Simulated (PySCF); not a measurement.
B(H)2(OH)(MeCN) (C2H6BNO), SMILES BO.N#CC (of its parts, which are bonded in the computed structure), neutral, multiplicity 1.

Geometry optimised at B3LYP-D3(BJ)/def2-SVP. The structure was generated by enumeration; whether it is a known compound was not checked.

Calculation: PySCF with B3LYP-D3(BJ)/def2-SVP.

Frequencies are harmonic and unscaled.

**Question.** Give all harmonic wavenumbers and intensities. (An estimate is asked for; the answer gives what the named calculation found.)

**Answer.** 
```json
[
 {"mode": "1", "ν (cm⁻¹)": "21", "IR (km/mol)": "1.1", "Raman (Å⁴/amu)": "0.2", "depolarisation": "0.75", "moving atoms (share of kinetic energy)": "H 91 %"},
 {"mode": "2", "ν (cm⁻¹)": "75", "IR (km/mol)": "1.0", "Raman (Å⁴/amu)": "0.9", "depolarisation": "0.67", "moving atoms (share of kinetic energy)": "N 31 %, O 30 %, C 23 %, H 15 %"},
 {"mode": "3", "ν (cm⁻¹)": "118", "IR (km/mol)": "7.7", "Raman (Å⁴/amu)": "0.2", "depolarisation": "0.68", "moving atoms (share of kinetic energy)": "N 37 %, H 33 %, C 22 %"},
 {"mode": "4", "ν (cm⁻¹)": "208", "IR (km/mol)": "13.5", "Raman (Å⁴/amu)": "12.8", "depolarisation": "0.35", "moving atoms (share of kinetic energy)": "B 41 %, C 24 %, N 14 %, O 12 %, H 9 %"},
 {"mode": "5", "ν (cm⁻¹)": "347", "IR (km/mol)": "3.3", "Raman (Å⁴/amu)": "7.7", "depolarisation": "0.53", "moving atoms (share of kinetic energy)": "C 42 %, H 34 %, B 17 %"},
 {"mode": "6", "ν (cm⁻¹)": "374", "IR (km/mol)": "44.6", "Raman (Å⁴/amu)": "4.4", "depolarisation": "0.66", "moving atoms (share of kinetic energy)": "C 42 %, H 41 %, N 11 %"},
 {"mode": "7", "ν (cm⁻¹)": "428", "IR (km/mol)": "62.5", "Raman (Å⁴/amu)": "0.5", "depolarisation": "0.53", "moving atoms (share of kinetic energy)": "H 58 %, C 19 %, N 18 %"},
 {"mode": "8", "ν (cm⁻¹)": "519", "IR (km/mol)": "32.4", "Raman (Å⁴/amu)": "10.8", "depolarisation": "0.34", "moving atoms (share of kinetic energy)": "N 42 %, B 22 %, O 19 %, C 10 %"},
 {"mode": "9", "ν (cm⁻¹)": "835", "IR (km/mol)": "47.3", "Raman (Å⁴/amu)": "1.6", "depolarisation": "0.34", "moving atoms (share of kinetic energy)": "H 74 %, B 19 %"},
 {"mode": "10", "ν (cm⁻¹)": "947", "IR (km/mol)": "38.8", "Raman (Å⁴/amu)": "32.5", "depolarisation": "0.26", "moving atoms (share of kinetic energy)": "C 50 %, N 24 %, H 23 %"},
 {"mode": "11", "ν (cm⁻¹)": "974", "IR (km/mol)": "18.8", "Raman (Å⁴/amu)": "6.8", "depolarisation": "0.64", "moving atoms (share of kinetic energy)": "H 91 %"},
 {"mode": "12", "ν (cm⁻¹)": "1038", "IR (km/mol)": "5.6", "Raman (Å⁴/amu)": "1.1", "depolarisation": "0.72", "moving atoms (share of kinetic energy)": "H 67 %, C 33 %"},
 {"mode": "13", "ν (cm⁻¹)": "1039", "IR (km/mol)": "5.3", "Raman (Å⁴/amu)": "1.2", "depolarisation": "0.61", "moving atoms (share of kinetic energy)": "H 66 %, C 33 %"},
 {"mode": "14", "ν (cm⁻¹)": "1067", "IR (km/mol)": "64.7", "Raman (Å⁴/amu)": "5.5", "depolarisation": "0.51", "moving atoms (share of kinetic energy)": "H 39 %, O 35 %, B 22 %"},
 {"mode": "15", "ν (cm⁻¹)": "1136", "IR (km/mol)": "153.5", "Raman (Å⁴/amu)": "24.6", "depolarisation": "0.61", "moving atoms (share of kinetic energy)": "H 83 %, B 10 %"},
 {"mode": "16", "ν (cm⁻¹)": "1156", "IR (km/mol)": "101.8", "Raman (Å⁴/amu)": "8.8", "depolarisation": "0.71", "moving atoms (share of kinetic energy)": "H 77 %, B 12 %, O 11 %"},
 {"mode": "17", "ν (cm⁻¹)": "1247", "IR (km/mol)": "170.3", "Raman (Å⁴/amu)": "6.9", "depolarisation": "0.73", "moving atoms (share of kinetic energy)": "H 58 %, B 37 %"},
 {"mode": "18", "ν (cm⁻¹)": "1386", "IR (km/mol)": "2.1", "Raman (Å⁴/amu)": "33.5", "depolarisation": "0.48", "moving atoms (share of kinetic energy)": "H 78 %, C 22 %"},
 {"mode": "19", "ν (cm⁻¹)": "1435", "IR (km/mol)": "13.6", "Raman (Å⁴/amu)": "15.3", "depolarisation": "0.75", "moving atoms (share of kinetic energy)": "H 97 %"},
 {"mode": "20", "ν (cm⁻¹)": "1437", "IR (km/mol)": "13.5", "Raman (Å⁴/amu)": "15.6", "depolarisation": "0.74", "moving atoms (share of kinetic energy)": "H 97 %"},
 {"mode": "21", "ν (cm⁻¹)": "2405", "IR (km/mol)": "156.0", "Raman (Å⁴/amu)": "356.9", "depolarisation": "0.08", "moving atoms (share of kinetic energy)": "H 82 %, C 9 %"},
 {"mode": "22", "ν (cm⁻¹)": "2438", "IR (km/mol)": "34.6", "Raman (Å⁴/amu)": "263.4", "depolarisation": "0.43", "moving atoms (share of kinetic energy)": "C 50 %, N 33 %, H 16 %"},
 {"mode": "23", "ν (cm⁻¹)": "2470", "IR (km/mol)": "219.5", "Raman (Å⁴/amu)": "109.3", "depolarisation": "0.62", "moving atoms (share of kinetic energy)": "H 87 %, B 10 %"},
 {"mode": "24", "ν (cm⁻¹)": "3047", "IR (km/mol)": "0.1", "Raman (Å⁴/amu)": "233.6", "depolarisation": "0.03", "moving atoms (share of kinetic energy)": "H 97 %"},
 {"mode": "25", "ν (cm⁻¹)": "3142", "IR (km/mol)": "1.0", "Raman (Å⁴/amu)": "88.1", "depolarisation": "0.75", "moving atoms (share of kinetic energy)": "H 90 %, C 10 %"},
 {"mode": "26", "ν (cm⁻¹)": "3143", "IR (km/mol)": "1.3", "Raman (Å⁴/amu)": "84.5", "depolarisation": "0.75", "moving atoms (share of kinetic energy)": "H 90 %, C 10 %"},
 {"mode": "27", "ν (cm⁻¹)": "3873", "IR (km/mol)": "31.9", "Raman (Å⁴/amu)": "106.6", "depolarisation": "0.27", "moving atoms (share of kinetic energy)": "H 94 %"}
]
```
